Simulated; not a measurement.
Reaction (atomization): `CC#[C][Zn][Cl]` → 3 C• + Cl• + 3 H• + Zn (atom)

Program: an electronic-structure code. Geometries: PBE0-D4/def2-TZVP. ΔE: electronic, gas phase. CCSD(T)/CBS adds triple-zeta CCSD(T) − MP2 to the extrapolated MP2 energy (def2 sets, frozen cores). This one scheme is used for every species, atoms too. For atomizations the MP2-based limit and the directly extrapolated one differ by several kJ/mol either way, and by 10 to 25 for some Ge, Se and Sn compounds, so smaller differences from it don't rank the levels. DFT in def2-TZVPP. B3LYP here is the variant with VWN-RPA as its local correlation; programs differ in this. HSE06 is defined as in plane-wave codes. No spin–orbit coupling; open shells (•) take unrestricted orbitals. Spin–orbit coupling would lower the free atoms: a little for C, Cl. Scalar relativity is left out up to krypton.

```json
{"level": "PBE-D4", "ΔE (kJ/mol)": "3160.2", "difference from CCSD(T)/CBS": "93.9"}
{"level": "revPBE-D4", "ΔE (kJ/mol)": "3068.9", "difference from CCSD(T)/CBS": "2.6"}
{"level": "PBE0-D4", "ΔE (kJ/mol)": "3107.0", "difference from CCSD(T)/CBS": "40.7"}
{"level": "B3LYP-D4", "ΔE (kJ/mol)": "3045.1", "difference from CCSD(T)/CBS": "-21.2"}
{"level": "r2SCANh-D4", "ΔE (kJ/mol)": "3081.9", "difference from CCSD(T)/CBS": "15.6"}
{"level": "r2SCAN0-D4", "ΔE (kJ/mol)": "3051.8", "difference from CCSD(T)/CBS": "-14.5"}
{"level": "HSE06-D4", "ΔE (kJ/mol)": "3109.8", "difference from CCSD(T)/CBS": "43.5"}
{"level": "BHLYP-D4", "ΔE (kJ/mol)": "2961.2", "difference from CCSD(T)/CBS": "-105.1"}
{"level": "CAM-B3LYP-D4", "ΔE (kJ/mol)": "3068.8", "difference from CCSD(T)/CBS": "2.5"}
{"level": "BLYP", "ΔE (kJ/mol)": "3006.1", "difference from CCSD(T)/CBS": "-60.2"}
{"level": "HSE06", "ΔE (kJ/mol)": "3098.1", "difference from CCSD(T)/CBS": "31.8"}
{"level": "BHLYP", "ΔE (kJ/mol)": "2942.3", "difference from CCSD(T)/CBS": "-124.0"}
{"level": "MP2/def2-SVP", "ΔE (kJ/mol)": "3017.6", "difference from CCSD(T)/CBS": "-48.7"}
{"level": "MP2/def2-TZVPP", "ΔE (kJ/mol)": "3097.9", "difference from CCSD(T)/CBS": "31.6"}
{"level": "SCS-MP2/def2-TZVPP", "ΔE (kJ/mol)": "3044.5", "difference from CCSD(T)/CBS": "-21.8"}
{"level": "CCSD/def2-TZVPP", "ΔE (kJ/mol)": "2933.1", "difference from CCSD(T)/CBS": "-133.2"}
{"level": "CCSD(T)/CBS", "ΔE (kJ/mol)": "3066.3", "difference from CCSD(T)/CBS": "0"}
```

Largest T1 diagnostic among the species: 0.017.

From PBE to PBE0 (25 % exact exchange), in def2-TZVPP and without D4, ΔE moves by −51.0 kJ/mol: exact exchange takes away binding that semilocal exchange gives to molecules. At CCSD(T), def2-SVP lies −140.8 kJ/mol from the extrapolated value and def2-TZVPP −74.7 kJ/mol: correlation converges slowly with the basis, and small sets miss more of it in the bonded molecule than in its fragments. Leaving LDA and LC-ωPBE aside and taking each functional with its dispersion term where it has one, the values spread over 199.0 kJ/mol, from BHLYP-D4 to PBE-D4. LDA lies +389.8 kJ/mol from PBE without D4, its usual overbinding.

Wall-clock times of runs on species here (8 atoms): revPBE-D4/def2-TZVPP single point, 2 s; LC-wPBE/def2-TZVPP single point, 2.5 s; BHLYP-D4/def2-TZVPP single point, 3.6 s; B3LYP-D4/def2-TZVPP single point, 5.5 s; r2SCANh-D4/def2-TZVPP single point, 6 s; PBE0-D4/def2-TZVP vibrational analysis, 1.9 min. They ran on 4 threads of Arm Neoverse V2. The hosts were shared, so the times are rough. The program was a development build.
